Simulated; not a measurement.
A set of 12 reactions (group exchange), with CCSD(T)/CBS values in kJ/mol:

| reaction | ΔE |
| --- | --- |
| `C[Si](N)(F)Cl` + BH₃ → `B[Si](C)(N)F` + HCl | 135.3 |
| `NC(O)BF` + CH₄ → `CC(N)BF` + H₂O | -29.8 |
| `[SeH][SeH]` + `OP[SiH3]` → `OP[SiH2][SeH]` + H₂Se | -67.2 |
| `F[SiH](F)Br` + `N[SiH3]` → `N[SiH2][SiH](F)Br` + H–F | 152.8 |
| `CC(C)(C)[O][Ga]([Cl])[Cl]` + `CNC(C)C` → `CC(C)[NH][Ga]([Cl])[Cl]` + `COC(C)(C)C` | 22.6 |
| `[F][Ge]([F])([SiH3])[Cl]` + `FCCCl` → `FCC[SiH3]` + `[F][Ge]([F])([Cl])[Cl]` | -87.2 |
| `C=N[SiH2][SiH2]O` + `CCl` → `O[SiH2][SiH2]CCl` + `C=N` | 44.1 |
| `B/C=C(\Cl)C=C` + `CO[SiH2]F` → `B[SiH](F)OC` + `C=CC(=C)Cl` | 57.8 |
| `B[SiH2]O[SiH2]F` + `CC(N)F` → `B[SiH2]C` + `NC(F)O[SiH2]F` | 127.7 |
| `CBI` + `[AlH3]` → `C[BH][AlH2]` + HI | 116.1 |
| `BC(C=O)[SiH2]Cl` + `C#N` → `N#CC=O` + `BC[SiH2]Cl` | 18.9 |
| `CC[O][Zr]([OH])([F])[Cl]` + `C#C` → `C#[C][Zr]([OH])([F])[Cl]` + `CCO` | 120.8 |

Calculated with an electronic-structure code (gas phase, PBE0-D4/def2-TZVP geometries, no zero-point term in ΔE). CCSD(T)/CBS adds triple-zeta CCSD(T) − MP2 to the extrapolated MP2 energy (def2 sets, frozen cores). This one scheme is used for every species. DFT in def2-TZVPP. B3LYP here is the variant with VWN-RPA as its local correlation; programs differ in this. Elements past krypton have def2 core potentials. For Br, Ga, Ge, I, Se, Zr outer-core shells are correlated without core-valence functions, which leaves a few kJ/mol of doubt a bond. Scalar relativity is left out up to krypton. Each species was taken in one conformer, which may not be the lowest.

(1) Give the mean, mean absolute and largest difference (level minus CCSD(T)/CBS, kJ/mol) for: PBE-D4, r2SCAN-D4, PBE0-D4, B3LYP-D4, PBE, r2SCAN, B3LYP, HF/def2-TZVPP, MP2/def2-TZVPP, CCSD/def2-TZVPP, CCSD(T)/def2-TZVPP, MP2/def2-QZVPP, SCS-MP2/def2-QZVPP, MP2/CBS(def2). (An estimate is asked.)

The largest T1 diagnostic in the set is 0.017, for `C#[C][Zr]([OH])([F])[Cl]` (customary mark 0.02).

CCSD(T)/CBS is a level of theory with its own doubt, and the functionals carry their triple-zeta basis error, so these figures describe this set and don't rank the functionals.

## Answers

(1) The calculation gave: 
```tsv
level	mean	mean absolute	largest
PBE-D4	-3.0	10.2	-22.3
r2SCAN-D4	1.0	5.2	15.7
PBE0-D4	-2.7	6.2	-16.0
B3LYP-D4	2.3	5.2	14.8
PBE	-2.8	11.0	-19.7
r2SCAN	1.1	5.7	16.4
B3LYP	2.5	8.0	18.7
HF/def2-TZVPP	5.1	9.4	32.8
MP2/def2-TZVPP	2.4	5.5	-13.7
CCSD/def2-TZVPP	-0.6	3.3	8.0
CCSD(T)/def2-TZVPP	-0.7	3.1	-6.8
MP2/def2-QZVPP	3.0	5.8	13.5
SCS-MP2/def2-QZVPP	3.2	5.0	12.4
MP2/CBS(def2)	3.0	5.9	14.6
```

Wall times of runs on species here (2 to 18 atoms): PBE-D4/def2-TZVPP single point (48 runs), 0.2 to 12 s each on 2 to 4 threads, plus one NVIDIA H100 GPU for 4 of the runs; r2SCAN-D4/def2-TZVPP single point (48 runs), 0.45 to 12 s each on 2 to 4 threads, plus one NVIDIA H100 GPU for 4 of the runs; PBE0-D4/def2-TZVP relaxation (48 runs), 0.65 s to 1.9 min each on 2 to 4 threads, plus one NVIDIA H100 GPU for 4 of the runs; PBE0-D4/def2-TZVP vibrational analysis (37 runs), 0.8 s to 4.8 min each on 2 to 4 threads, plus one NVIDIA H100 GPU for 2 of the runs. They ran on various AMD EPYC, Arm Neoverse and Intel Xeon processors (where recorded). Some hosts and some GPUs were shared, so the times are rough. The program was a development build.
